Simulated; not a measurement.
Values are calculated unless marked as measured or tabulated.
Cm5+, configuration [Rn] 5f5. Code: a radial shooting solver on a logarithmic mesh with Libxc functionals. Model: scalar-relativistic Kohn-Sham, BLYP, spin-polarised, spherical densities, finite nucleus; open shells are filled with parallel spins first (spin-orbit coupling, left out, can overturn this in heavy ions); Fermi nuclear charge, rms radius 5.8153 fm.

Unscreened Slater integrals over Kohn-Sham orbitals (cm^-1). They are taken over the spin-up orbitals. Empty in this configuration: 6d.

| integral | value |
|---|---|
| F0(5f,5f) | 180610 |
| F2(5f,5f) | 91537 |
| F4(5f,5f) | 60315 |
| F6(5f,5f) | 44471 |
| F0(5f,6p) | 143580 |
| F2(5f,6p) | 64220 |
| G2(5f,6p) | 39778 |
| G4(5f,6p) | 30173 |
| F0(5f,6s) | 162340 |
| G3(5f,6s) | 50215 |
| F0(5f,5d) | 205980 |
| F2(5f,5d) | 100450 |
| F4(5f,5d) | 65498 |
| G1(5f,5d) | 120910 |
| G3(5f,5d) | 75116 |
| G5(5f,5d) | 53769 |
| F0(5f,6d) | 115310 |
| F2(5f,6d) | 41245 |
| F4(5f,6d) | 22475 |
| G1(5f,6d) | 20146 |
| G3(5f,6d) | 16652 |
| G5(5f,6d) | 13045 |
| F0(6p,6p) | 126960 |
| F2(6p,6p) | 69966 |
| F0(6p,6s) | 137150 |
| G1(6p,6s) | 86161 |
| F0(6p,5d) | 153510 |
| F2(6p,5d) | 53153 |
| G1(6p,5d) | 15485 |
| G3(6p,5d) | 15042 |
| F0(6p,6d) | 107300 |
| F2(6p,6d) | 54310 |
| G1(6p,6d) | 60877 |
| G3(6p,6d) | 38814 |
| F0(6s,6s) | 151800 |
| F0(6s,5d) | 177660 |
| G2(6s,5d) | 30954 |
| F0(6s,6d) | 112260 |
| G2(6s,6d) | 32097 |
| F0(5d,5d) | 246620 |
| F2(5d,5d) | 130790 |
| F4(5d,5d) | 89324 |
| F0(5d,6d) | 120340 |
| F2(5d,6d) | 30886 |
| F4(5d,6d) | 14018 |
| G0(5d,6d) | 5792.1 |
| G2(5d,6d) | 7642.8 |
| G4(5d,6d) | 6622.5 |
| F0(6d,6d) | 95878 |
| F2(6d,6d) | 52448 |
| F4(6d,6d) | 35785 |

Derived for the open shells (J is the average intra-shell exchange parameter used in DFT+U). 5f: F4/F2 = 0.659, F6/F2 = 0.486, J = (286 F2 + 195 F4 + 250 F6)/6435 = 7624 cm^-1.

Run time: the calculation behind this took 0.39 s (wall time) on one thread (processor not recorded).
